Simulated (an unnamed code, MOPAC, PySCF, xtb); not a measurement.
Complex: NH3 (SMILES N) (first 4 atoms) with CHF3 (SMILES FC(F)F); geometry from B3LYP-D3(BJ)/def2-TZVP, rigid monomers moved along the line of their centres of mass till N1···H9 is 2.04 Å.
(charge 0, multiplicity 1):
```xyz
9

N     -0.0733    -0.1000     0.0294
H      0.7195    -0.6063    -0.3493
H     -0.9114    -0.5810    -0.2784
H     -0.0779     0.8174    -0.4029
F      1.2763     0.4657     3.5651
C      0.0532     0.0883     3.1492
F     -0.8365     0.9851     3.6134
F     -0.2265    -1.1015     3.7126
H      0.0125     0.0246     2.0598
```

Monomers are frozen at their geometry in the pair; levels with a basis set take the counterpoise correction.

Cores are frozen in the correlated methods. CBS: X⁻³ extrapolation of the correlation energy, Hartree–Fock from the larger set. Rows in 6-31G* carry no dispersion term and start afresh at each structure (6-31G* with six Cartesian d functions). MP2/6-31G* freezes PySCF's default core. The state that AM1, PM6 reach isn't checked.

The values were computed with the unnamed code (Gaussian orbitals); MOPAC for AM1, PM6 (differences of heats of formation); PySCF for 6-31G* rows; xtb for the GFN methods. Values without a source in brackets are computed.

```json
[
 {"level": "AM1", "interaction energy (kcal/mol)": "-1.72"},
 {"level": "PM6", "interaction energy (kcal/mol)": "-4.05"},
 {"level": "GFN1-xTB", "interaction energy (kcal/mol)": "-5.46"},
 {"level": "B3LYP/def2-TZVPPD", "interaction energy (kcal/mol)": "-2.86"},
 {"level": "PBE0/def2-TZVPPD", "interaction energy (kcal/mol)": "-3.58"},
 {"level": "MP2/6-31G*", "interaction energy (kcal/mol)": "-3.24"},
 {"level": "MP2/aug-cc-pVTZ", "interaction energy (kcal/mol)": "…"},
 {"level": "CCSD(T)/aug-cc-pVDZ", "interaction energy (kcal/mol)": "…"},
 {"level": "MP2/CBS(aug-cc-pVDZ, aug-cc-pVTZ) + ΔCCSD(T)/aug-cc-pVDZ", "interaction energy (kcal/mol)": "-3.58"}
]
```

Problem. Some entries are withheld; supply them.

Solution. 
- MP2/aug-cc-pVTZ, interaction energy (kcal/mol): -3.33
- CCSD(T)/aug-cc-pVDZ, interaction energy (kcal/mol): -2.76

The unnamed code is a first-principles code.
